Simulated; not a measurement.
Isoelectronic series with 29 electrons, all held in the configuration [Ar] 3d10 4s1, which need not be the ground one along the series. Method: scalar-relativistic Kohn-Sham, SCAN, spin-unpolarised, spherical densities, finite nucleus; meta-GGA in the generalised Kohn-Sham scheme; Fermi nuclear charge, rms radius of each element as measured or else 0.836 A^(1/3) + 0.57 fm; computed with a radial shooting solver on a logarithmic mesh with Libxc functionals. Total energies (hartree) and orbital eigenvalues (eV):

ion    E (hartree)         4s         3d         3p         3s
Er39+  -12139.7203  -1837.713  -3059.649  -3476.443  -3820.336
Ta44+  -14290.8538  -2293.564  -3793.566  -4279.966  -4711.961
Pt49+  -16651.7354  -2806.124  -4605.689  -5171.804  -5714.891
Bi54+  -19234.7073  -3378.762  -5496.543  -6154.287  -6837.711
Ra59+  -22054.3345  -4015.600  -6466.724  -7230.019  -8090.858
Np64+  -25129.4294  -4721.841  -7516.865  -8401.865  -9487.762
Cf69+  -28481.3263  -5503.645  -8647.675  -9673.014  -11044.47
Lr74+  -32137.5808  -6368.863  -9859.894  -11046.96  -12781.76
Hs79+  -36134.1882  -7327.705  -11154.29  -12527.52  -14726.95

Time and hardware: 9 timed runs behind this needed 0.06 to 0.21 s of wall time each (median 0.09 s), on one thread (processor not recorded).
